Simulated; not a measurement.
Results of a calculation; reference values are marked as such.
Q: These are the eigenvalues of the occupied orbitals of an atom or ion with whole-number occupations (eV). Level of theory: Dirac Kohn-Sham, LDA (Slater exchange, Perdew-Zunger correlation), spin-unpolarised, spherical densities, finite nucleus; Fermi nuclear charge, rms radius of each element as measured or else 0.836 A^(1/3) + 0.57 fm (a radial shooting solver on a logarithmic mesh with Libxc functionals).

orbital  eigenvalue
1s1/2     -101041.9
2s1/2     -18483.34
2p1/2     -17808.12
2p3/2     -14902.36
3s1/2     -4570.958
3p1/2     -4260.930
3p3/2     -3601.733
3d3/2     -3093.986
3d5/2     -2956.479
4s1/2     -1117.550
4p1/2     -979.8703
4p3/2     -812.8440
4d3/2     -588.8762
4d5/2     -557.7848
4f5/2     -264.6455
4f7/2     -257.0191
5s1/2     -237.5177
5p1/2     -186.7071
5p3/2     -150.6247
5d3/2      -77.1085
5d5/2      -72.1041
6s1/2      -44.6804
6p1/2      -31.5225
6p3/2      -26.3762
5f5/2       -7.8872

Which element is it, and in what charge state? The configuration may be excited. Open shells, if any, fill j = l - 1/2 first.

A: Z = 87, francium, charge +2: Fr2+ in [Hg] 6p4 5f1. The list shows which subshells hold electrons but not how many an open one holds; the 1s level, -3713.2 hartree, gives Z - s = 86.2 by -(Z - s)^2/2, which with screening and relativity narrows Z to a few neighbours, and the depths of the outer levels then fix element, charge and occupations together.

The run behind this took 0.22 s of wall time on one thread (processor not recorded).
